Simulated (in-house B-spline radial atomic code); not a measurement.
Whole-atom quantities along the 84-electron series, configuration [Xe] 4f14 5d10 5f4 6s2. Breit and QED terms are first order and not part of the total energy; the density at the nucleus is averaged over the nuclear charge. Computed with a radial B-spline atomic code at the basis-set limit: Dirac-Hartree-Fock, average of the configuration, finite nuclei.

For ions that NIST doesn't list, the configuration is carried over from the isoelectronic series.

```csv
ion,Z,E/Z² (Eh),Σ<r²> (bohr²),n(0)/Z³ (bohr⁻³),Lamb diamagnetic shielding (ppm),repulsion over attraction,Breit energy (eV),vacuum polarisation (eV),Dirac less non-relativistic energy (Eh)
Bh23+,107,-3.6317,13.685,15.414,18396.3,0.11429,1751.01,-567.43,-5038.53
Hs24+,108,-3.6544,13.154,16.379,18753.4,0.11285,1815.68,-606.19,-5286.46
Mt25+,109,-3.6773,12.656,17.268,19118,0.11143,1882.37,-646.99,-5544.4
Ds26+,110,-3.7005,12.186,18.269,19493.2,0.10999,1951.37,-691.04,-5814.5
Rg27+,111,-3.7241,11.742,19.432,19880.4,0.10854,2022.86,-738.91,-6097.81
Cn28+,112,-3.7479,11.323,20.624,20278.1,0.10708,2096.77,-790.03,-6393.62
Fl30+,114,-3.7967,10.55,23.301,21110.6,0.10415,2252.54,-904.37,-7027.04
Mc31+,115,-3.8217,10.192,24.857,21548,0.10267,2334.74,-968.69,-7366.64
Lv32+,116,-3.8471,9.8532,26.453,21998.6,0.10119,2419.83,-1037.47,-7721.35
Ts33+,117,-3.873,9.5303,28.231,22465.7,0.0997,2508.18,-1112.12,-8093.33
Og34+,118,-3.8994,9.2229,30.151,22949.5,0.098198,2599.87,-1192.74,-8482.97
```

(1) With what power of Z does the column «Breit energy (eV)» change over this range?

Answers

(1) A fit of the logarithm of its size against log Z from Z = 107 to 118 has slope 4.04.

Cost: 22 timed runs behind this took 0.08 to 2.4 s of wall time each (median 0.47 s), on one thread (processor not recorded).
